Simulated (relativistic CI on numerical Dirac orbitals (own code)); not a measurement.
## Line list: Electric-dipole lines, Th⁵⁵⁺

Computed by Dirac-Coulomb-Breit CI, KLI orbitals optimised for each configuration, model QED (radiative potential, 1s self-energy scaled to tabulated hydrogen-like ionisation energies), unscaled Slater integrals (own radial code, finite nucleus).

Configurations in the expansion (outside the closed core [Ar] 3d10): 4s2 4p5, 4s 4p6, 4s2 4p4 4d, 4s2 4p4 4f, 4s 4p5 4d, 4s 4p5 4f, 4s2 4p3 4d 4f, 4p6 4d, 4s 4p4 4d2, 4p6 4f, 4s 4p4 4f2, 4p5 4d 4f, 4s2 4p4 5s, 4s2 4p3 4f 5s, 4s2 4p4 5p, 4p6 5s, 4s 4p4 4d 5s, 4s2 4p4 5d, 4s 4p5 5s, 4s2 4p4 5f, 4s 4p5 5p, 4s2 4p4 5g, 4p5 4f 5s, 4s 4p5 5d, 4s 4p5 5f, 4s2 4p4 6s, 4s 4p5 5g, 4s2 4p3 4d2, 4s2 4p2 4d3, 4s2 4p2 4d2 4f, 4s 4p3 4d3, 4s 4p3 4d2 4f, 4s2 4p2 4d2 5s, 4p5 4d2, 4p4 4d3, 4p4 4d2 4f, 4p4 4d2 5s, 4p5 4d 5s, 4p4 4d 4f 5s, 4p4 4d 5s2, 4s2 4p3 5s2, 4s2 4p2 4d 5s2, 4s2 4p2 4f 5s2, 4s 4p3 4d 5s2, 4s 4p3 4f 5s2. Double excitations out of closed p, d and f shells are left out; levels of such configurations are missing from the list, as are those of other unlisted configurations, and high levels can miss mixing partners. These lack a partner that the ground configuration has and come out too high: 4s2 4p4 5p, 4s2 4p4 5d, 4s 4p5 5s, 4s2 4p4 5f, 4s 4p5 5p.

```
λ vac (nm)                   Lower                       Upper   A (s⁻¹)  E lower (eV)  E upper (eV)
    2.4044   4s2 4p4 4d 2D_3/2 [6]   4s2 4p3 4d2 2D°_3/2 [118]  7.58e+12       225.585       741.247
    2.4074   4s2 4p4 4d 4D_5/2 [3]   4s2 4p3 4d2 4D°_3/2 [104]  6.90e+12       211.799       726.819
    2.4123   4s2 4p4 4d 2F_7/2 [5]   4s2 4p3 4d2 2D°_5/2 [106]  7.27e+12       214.093       728.056
    2.4171   4s2 4p4 4d 2F_7/2 [5]   4s2 4p3 4d2 2F°_7/2 [105]  8.28e+12       214.093       727.033
    2.4190   4s2 4p4 4d 4F_9/2 [8]   4s2 4p3 4d2 4D°_7/2 [171]  7.77e+12       265.374       777.910
    2.4284   4s2 4p4 4d 2F_7/2 [7]   4s2 4p3 4d2 4P°_5/2 [165]  7.65e+12       263.947       774.500
    2.4359   4s2 4p4 4d 4F_9/2 [8]   4s2 4p3 4d2 4F°_9/2 [164]  3.94e+12       265.374       774.359
    2.4422  4s2 4p4 4d 2D_5/2 [11]   4s2 4p3 4d2 2D°_5/2 [187]  6.71e+12       282.877       790.548
    2.4444  4s2 4p4 4d 2D_5/2 [11]   4s2 4p3 4d2 2F°_7/2 [186]  5.94e+12       282.877       790.087
    2.4473   4s2 4p4 4d 2F_7/2 [7]   4s2 4p3 4d2 4F°_7/2 [162]  5.13e+12       263.947       770.567
    2.4483     4s2 4p5 2P°_3/2 [1]      4s2 4p4 4d 2S_1/2 [38]  9.36e+12         0.000       506.419
    2.4491   4s2 4p4 4d 2F_7/2 [7]   4s2 4p3 4d2 2G°_9/2 [161]  4.41e+12       263.947       770.199
    2.4501   4s2 4p4 4d 4F_9/2 [8]  4s2 4p3 4d2 4G°_11/2 [163]  5.60e+12       265.374       771.407
    2.4549     4s2 4p5 2P°_3/2 [1]      4s2 4p4 4d 2P_3/2 [36]  5.96e+12         0.000       505.048
    2.4595     4s2 4p5 2P°_3/2 [1]      4s2 4p4 4d 2D_5/2 [35]  6.20e+12         0.000       504.106
    3.7834  4s2 4p4 4d 2G_7/2 [24]    4s2 4p4 4f 2H°_9/2 [220]  2.86e+12       482.052       809.758
    3.8306   4s2 4p4 4d 2F_7/2 [5]     4s2 4p4 4f 2G°_9/2 [53]  1.89e+12       214.093       537.759
    4.2111     4s2 4p5 2P°_3/2 [1]      4s2 4p4 4d 2D_5/2 [13]  1.54e+12         0.000       294.426
    4.2996  4s2 4p4 4d 2D_5/2 [13]    4s2 4p3 4d2 2F°_7/2 [69]  1.97e+12       294.426       582.788
    4.3017   4s2 4p4 4d 4F_9/2 [8]   4s2 4p3 4d2 4G°_11/2 [60]  1.00e+12       265.374       553.593
```

Terms are leading LS components. Brackets give the number of a level in order of energy, since labels repeat. The list gives strong lines, with weight on those to low levels, without lines whose two gauges differ by over a factor of 2.5, among the lowest 400 of 9444 levels, so that lines to higher ones, which can be the strongest, are missing. Levels whose partners in the same complex of configurations lie outside the list can be far off, and so can their lines. Rates are taken at the computed energies, electric ones in the length gauge.

At this charge energies of transitions that change n are usually good to better than 1 %, and those within a shell (Δn = 0) to a few per cent.

LS names give the leading component of a level, which can be under half, so a name can repeat, a term be missing and a line seem to break the LS rules.

The calculation behind this took 12 s (wall time) on one thread of Intel Xeon 6975P-C (Granite Rapids). The host was shared with other jobs.
